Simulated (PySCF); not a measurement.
## Two-component Hartree-Fock for Po⁷⁵⁺ (polonium, charge +75)

Start: [He] 2s2 2p5; 2p1/2 filled at m_j = -1/2, +1/2; 2p3/2 filled at m_j = -1/2, +1/2, +3/2. Calculated with PySCF 2.14 in an uncontracted even-tempered set (16 s from 65 bohr⁻², ratio 2.4; 13 p from 85 bohr⁻², ratio 2.4; 5 d from 290 bohr⁻², ratio 2.6; 4 f from 430 bohr⁻², ratio 2.6): generalised Hartree-Fock with the X2C-1e Hamiltonian and a Gaussian nucleus; one run each with spin-orbit coupling (SO) switched off, then screened by Boettger's factors.

```csv
spinor shell,electrons,"ε, spin-free (eV)","ε, screened SO (eV)",weight of nominal j (screened SO),"rms radius, screened SO (bohr)"
1s1/2,2,-101429.9,-101374.8,1.000,0.0174
2s1/2,2,-24189.4,-24173.9,1.000,0.0692
2p1/2,2,-21794.8,-23648.8,1.000,0.0582
2p3/2,3,-21794.8,-21087.7,1.000,0.0662
```

| quantity | spin-free | screened SO |
| --- | --- | --- |
| E (hartree) | -13894.68475 | -13955.27110 |
| M_J | 3/2 | 3/2 |
| ⟨J²⟩ | 3.750 | 3.750 |
| ⟨L²⟩ | 2.000 | 2.046 |
| ⟨S²⟩ | 0.750 | 0.796 |

Each row is a mean over spinors that exchange with the open shell spreads.

Breit and QED terms are absent; they matter most for the inner s and p1/2 levels.

Densities and radii are taken from the X2C orbitals without a picture-change correction, which distorts them close to the nucleus.

Without spin-orbit coupling the j labels of p, d and f shells carry no meaning; the spin-free column gives the mean over the occupied spinors of each nl shell.
